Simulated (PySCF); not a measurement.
# Does the structure fit the spectrum?

A compound C6H11NSi gives the data below (simulated from a calculation) and was assigned the structure `C[SiH2]C/C=C\CC#N`.

¹³C{¹H} NMR (computed): δ 170.9 (CH), 81.5 (C), 80.0 (CH), 32.8 (CH2), -0.7 (CH3, 2C).

¹H NMR (400 MHz, computed): δ 8.48 (t, 1H), 5.48 (sept, 1H), 3.14 (m, 2H), 1.68 (t, 1H), 0.22 (d, 6H).

PySCF calculation with shielding tensors at PBE0/pcSseg-1 (GIAO) and GFN2-xTB structure; one conformer, no solvent model, one averaged value for each set of equivalent atoms, non-relativistic.

References, each an isolated molecule treated in the same way: TMS for ¹H and ¹³C.

Q: Compare with the shifts computed for the proposed structure, pairing carbons in order of shift.

A: Atoms are numbered as in `[CH3:1][SiH2:2][CH2:3]/[CH:4]=[CH:5]\[CH2:6][C:7]#[N:8]`; H(Xn) means a hydrogen on atom n.

```tsv
atom	computed for proposal	given list	difference
C4	140.2	170.9	-30.7
C5	123.4	81.5	+41.9
C7	122.8	80.0	+42.8
C3	18.6	32.8	-14.2
C6	16.1	-0.7	+16.8
C1	-5.7	-0.7	-5.0
```

The rms difference is 29.0 ppm and the largest +42.8 ppm at C7 (nitrile carbon). The proposal also would give 6 carbon signals, not 5. The carbon types in order of shift don't match either: CH, CH, C, CH2, CH2, CH3 for the proposal against CH, C, CH, CH2, CH3, CH3 in the data. The proposal doesn't fit.

Q: Which isomer fits?

A: SMILES C#CC/C=N\[SiH](C)C.

- Carbon types of the structure: 1 × C, 2 × CH, 1 × CH2, 2 × CH3, leaving 1 H on heteroatoms.
- δC 170.9: C=N carbon.
- δC 81.5: alkyne carbon; sp carbons lie upfield of alkene carbons because the cylindrical π system leaves one tensor component strongly shielded.
- δC 80.0: terminal alkyne carbon; the triple bond shields along its axis, which puts it between sp3 and sp2 carbons.
- δH 0.22: hydrogen on a methyl carbon bonded to Si; an electropositive neighbour shields it, as in TMS itself.

The data come from this structure; uniqueness wasn't tested.

Shifts are as computed. Against solution values, carbons near 30 ppm lie about +3 ppm off and those near 130 ppm about +5 ppm. Of 1309 compounds with measured shifts, 239 miss one by over three times the rms of a fit or turn the order of signals round; such compounds aren't used in these exercises. Multiplicities follow the n + 1 count of equivalent neighbours, as no J values were calculated; m marks all less simple cases, F and P coupling included.

Time and hardware: of two timed runs behind this (PBE0/pcSseg-1 NMR shielding; inputs of 19 atoms), the shorter took 24 s of wall time and the longer 46 s, on one thread of AMD EPYC 9B45 or Arm Neoverse V1. The hosts were shared, so the times are rough.
